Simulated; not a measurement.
Polarisability of the francium ion Fr7+, [Hg], at imaginary frequency. Calculated with a radial shooting solver on a logarithmic mesh with Libxc functionals: scalar-relativistic Kohn-Sham, LB94 model potential, spin-unpolarised, spherical densities, finite nucleus; Fermi nuclear charge, rms radius 5.6951 fm. Response by self-consistent Sternheimer equations with the Hartree and adiabatic LDA kernel, the relativistic mass of each level held fixed and spin-orbit coupling left out.

w (hartree),alpha1(iw) (bohr^3),alpha2(iw) (bohr^5)
0.00266,3.624,5.235
0.0143,3.623,5.234
0.0360,3.620,5.233
0.0697,3.610,5.228
0.118,3.585,5.215
0.186,3.530,5.187
0.280,3.421,5.128
0.413,3.222,5.010
0.605,2.898,4.781
0.892,2.443,4.356
1.35,1.905,3.641
2.12,1.349,2.640
3.59,0.8040,1.559
6.94,0.3437,0.6639
17.5,0.08816,0.1455

Static values: alpha1 = 3.624 bohr^3 (0.5370 angstrom^3; uncoupled 6.472), alpha2 = 5.235 bohr^5, alpha3 = 19.34 bohr^7. C6 = 15.28, C8 = 131.0, triple-dipole C9 = 37.02 atomic units. One-pole (London) frequency 4 C6 / (3 alpha1^2) = 1.552 hartree, against 4.156 for minus the highest occupied eigenvalue.

Cost: the run behind this needed 1.5 s on one thread (processor not recorded).
